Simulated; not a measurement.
A geometry optimisation of CH3AlOSn with PBE0-D3(BJ)/def2-SVP

The starting geometry of this gas-phase singlet was optimised with GFN2-xTB.

```yaml
atoms:
  - { symbol: C, position_ang: [-0.6958, 0.1577, -1.3992] }
  - { symbol: Al, position_ang: [-0.2504, 0.5460, 0.4842] }
  - { symbol: O, position_ang: [0.6945, -0.2786, 1.5484] }
  - { symbol: Sn, position_ang: [-0.3741, -1.2182, -2.8464] }
  - { symbol: H, position_ang: [1.2331, -0.7356, 2.1790] }
  - { symbol: H, position_ang: [-1.3288, 1.0286, -1.6259] }
  - { symbol: H, position_ang: [-0.8573, 1.8100, 1.1104] }
```

Q: Predict what it relaxes into with PBE0-D3(BJ)/def2-SVP.

A: A new bond forms, giving a structure given below by its coordinates. Distances that change by over a tenth: O3–Sn4 (4.62 → 2.38 Å). Contacts that close: Al2–Sn4 (3.77 → 2.96 Å).

The energy falls by 0.72 eV over 20 steps:

```
step  E − E(last) (eV)
   1             0.715
   3             0.527
   5             0.464
   7             0.362
   9             0.147
  12             0.029
  14             0.002
  16             0.001
  18             0.000
  20             0.000
```

Final geometry (Å):

```xyz
7

C    -0.8474    0.4291   -1.3284
Al   -0.4396    0.8750    0.4366
O     0.6871   -0.4845    0.7338
Sn    0.2035   -1.3179   -1.4374
H     0.9900   -0.9326    1.5258
H    -1.4552    0.8725   -2.1230
H    -0.7172    1.8685    1.6432
```

Frequencies at the end are all real (lowest 108 cm⁻¹). Atoms past krypton carry core potentials, without spin–orbit terms. Run with an electronic-structure code, 77 s on 1 thread of Arm Neoverse V1 (shared host).
